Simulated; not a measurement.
Reactions of CH8BNSi (`CB(N)[SiH3]`).

Calculated with an electronic-structure code (gas phase, PBE0-D4/def2-TZVP geometries, no zero-point term in ΔE). CCSD(T)/CBS is the MP2 limit (def2-TZVPP, def2-QZVPP) plus CCSD(T) − MP2 in def2-TZVPP, frozen cores. This one scheme is used for every species. DFT in def2-TZVPP. def2 core potentials past Kr. For Ge, Te outer-core shells are correlated without core-valence functions, which leaves a few kJ/mol of doubt a bond. Scalar relativity is left out up to krypton. One conformer a species, not always the lowest.

```json
{"reaction": "`CB(N)[SiH3]` + `C[SiH2]BCl` → `CB([SiH3])BCl` + `C[SiH2]N`", "MP2/CBS(def2) (eV)": "0.79", "PBE-D4 (eV)": "0.90", "r2SCAN-D4 (eV)": "0.81", "CCSD(T)/CBS(def2) (eV)": "0.82"}
{"reaction": "`CB(N)[SiH3]` + `B/C(C)=C/F` → `BB(N)[SiH3]` + `CC(C)=CF`", "MP2/CBS(def2) (eV)": "0.99", "PBE-D4 (eV)": "0.88", "r2SCAN-D4 (eV)": "0.92", "CCSD(T)/CBS(def2) (eV)": "0.92"}
{"reaction": "`CB(N)[SiH3]` + `C=N` → `C=NB(C)[SiH3]` + NH₃", "MP2/CBS(def2) (eV)": "0.16", "PBE-D4 (eV)": "0.03", "r2SCAN-D4 (eV)": "0.07", "CCSD(T)/CBS(def2) (eV)": "0.20"}
{"reaction": "`CB(N)[SiH3]` + H₂Te → `CB(N)[TeH]` + SiH₄", "MP2/CBS(def2) (eV)": "-0.87", "PBE-D4 (eV)": "-0.60", "r2SCAN-D4 (eV)": "-0.66", "CCSD(T)/CBS(def2) (eV)": "-0.74"}
{"reaction": "`CB(N)[SiH3]` + H–F → `CB(N)F` + SiH₄", "MP2/CBS(def2) (eV)": "-1.58", "PBE-D4 (eV)": "-1.48", "r2SCAN-D4 (eV)": "-1.67", "CCSD(T)/CBS(def2) (eV)": "-1.57"}
{"reaction": "`CB(N)[SiH3]` + `OC[SiH2]Cl` → `[SiH3]OC[SiH2]Cl` + `CBN`", "MP2/CBS(def2) (eV)": "-1.16", "PBE-D4 (eV)": "-0.82", "r2SCAN-D4 (eV)": "-1.01", "CCSD(T)/CBS(def2) (eV)": "-1.08"}
{"reaction": "`CB(N)[SiH3]` + `OCS[SiH3]` → `[SiH3]OCS[SiH3]` + `CBN`", "MP2/CBS(def2) (eV)": "-1.11", "PBE-D4 (eV)": "-0.79", "r2SCAN-D4 (eV)": "-0.96", "CCSD(T)/CBS(def2) (eV)": "-1.03"}
{"reaction": "`CB(N)[SiH3]` + `C=C` → `C=CB(N)[SiH3]` + CH₄", "MP2/CBS(def2) (eV)": "-0.18", "PBE-D4 (eV)": "-0.18", "r2SCAN-D4 (eV)": "-0.18", "CCSD(T)/CBS(def2) (eV)": "-0.15"}
{"reaction": "`CB(N)[SiH3]` + GeH₄ → `N[B]([SiH3])[GeH3]` + CH₄", "MP2/CBS(def2) (eV)": "-0.07", "PBE-D4 (eV)": "-0.07", "r2SCAN-D4 (eV)": "-0.03", "CCSD(T)/CBS(def2) (eV)": "-0.07"}
{"reaction": "`CB(N)[SiH3]` + `OBC(F)S` → `CB(N)S` + `OBC(F)[SiH3]`", "MP2/CBS(def2) (eV)": "-1.11", "PBE-D4 (eV)": "-0.92", "r2SCAN-D4 (eV)": "-1.02", "CCSD(T)/CBS(def2) (eV)": "-1.03"}
```

Largest T1 diagnostic: 0.015, for `C=NB(C)[SiH3]`.

Wall-clock times of runs on species here (2 to 13 atoms): PBE-D4/def2-TZVPP single point (28 runs), 0.2 to 4.8 s each; r2SCAN-D4/def2-TZVPP single point (28 runs), 0.5 to 9 s each; PBE0-D4/def2-TZVP relaxation (28 runs), 0.76 s to 2.7 min each; PBE0-D4/def2-TZVP vibrational analysis (20 runs), 1.2 s to 3.9 min each. They ran on 2 to 4 threads of various AMD EPYC, Arm Neoverse and Intel Xeon processors (where recorded). Some hosts were shared, so the times are rough. The program was a development build.
